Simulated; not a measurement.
Values are calculated unless marked as measured or tabulated.
Ionisation ladder of protactinium, from Pa LXIX to Pa XCI (ions without a valid solution omitted). Each ion is in the ground configuration listed by NIST, and IE = E(next ion) - E(this ion), with E = 0 for the bare nucleus. Level of theory: scalar-relativistic Kohn-Sham, SCAN, spin-polarised, spherical densities, finite nucleus; open shells are filled with parallel spins first (spin-orbit coupling, left out, can overturn this in heavy ions); meta-GGA in the generalised Kohn-Sham scheme; Fermi nuclear charge, rms radius 5.6995 fm (a radial shooting solver on a logarithmic mesh with Libxc functionals).

| species | configuration | E (hartree) | IE, Delta-SCF (eV) | -e(HOMO) (eV) | HOMO | IE, NIST (eV) | kind | error (eV) |
|---|---|---|---|---|---|---|---|---|
| Pa LXIX | [Ar] 3d5 | -22307.8667 | 8155.6 | 8074.3 | 3d up | 8040 | theory | +115.6 |
| Pa LXX | [Ar] 3d4 | -22008.1523 | 8328.7 | 8247.0 | 3d up | 8410 | theory | -81.3 |
| Pa LXXI | [Ar] 3d3 | -21702.0797 | 8501.9 | 8420.0 | 3d up | 8590 | theory | -88.1 |
| Pa LXXII | [Ar] 3d2 | -21389.6406 | 8675.1 | 8593.2 | 3d up | 8780 | theory | -104.9 |
| Pa LXXIII | [Ar] 3d1 | -21070.8357 | 8848.1 | 8766.4 | 3d up | 8960 | theory | -111.9 |
| Pa LXXIV | [Ar] | -20745.6729 | 9736.5 | 9667.3 | 3p | 9460 | theory | +276.5 |
| Pa LXXV | [Ne] 3s2 3p5 | -20387.8630 | 9888.1 | 9819.9 | 3p down | 9620 | theory | +268.1 |
| Pa LXXVI | [Ne] 3s2 3p4 | -20024.4802 | 10036.4 | 9969.8 | 3p down | 9790 | theory | +246.4 |
| Pa LXXVII | [Ne] 3s2 3p3 | -19655.6508 | 10248.6 | 10177.0 | 3p up | 9950 | theory | +298.6 |
| Pa LXXVIII | [Ne] 3s2 3p2 | -19279.0204 | 10403.2 | 10332.6 | 3p up | 11100 | theory | -696.8 |
| Pa LXXIX | [Ne] 3s2 3p1 | -18896.7093 | 10554.3 | 10485.2 | 3p up | 11290 | theory | -735.7 |
| Pa LXXXII | [Ne] | -17642.9707 | 25676 | 25482 | 2p | 24660 | theory | +1015.7 |
| Pa LXXXIII | [He] 2s2 2p5 | -16699.4063 | 26089 | 25897 | 2p down | 25080 | theory | +1009.0 |
| Pa LXXXIV | [He] 2s2 2p4 | -15740.6534 | 26488 | 26303 | 2p down | 25540 | theory | +948.5 |
| Pa LXXXV | [He] 2s2 2p3 | -14767.2195 | 27078 | 26876 | 2p up | 25970 | theory | +1108.1 |
| Pa LXXXVIII | [He] 2s2 | -11735.7142 | 31608 | 31467 | 2s | 31520 | theory | +87.7 |
| Pa XCI | 1s1 | -4732.9174 | 128789 | 128165 | 1s up | 128507 | theory | +282.2 |

Reference values: NIST Atomic Spectra Database (exp. = measured, semi-emp. = semi-empirical, theory = theoretical value adopted there). The ionisation energy per charge of the ion left behind rises most, in proportion, at Pa XCI (1s1), from 359.18 to 1415.3 eV. Open shells are spherical and high-spin; term and fine-structure splittings are not resolved. Spin-orbit splitting is averaged out at the scalar-relativistic level.

Timing: 20 timed runs behind this needed 0.07 to 0.27 s of wall time each (median 0.11 s), on one thread (processor not recorded).
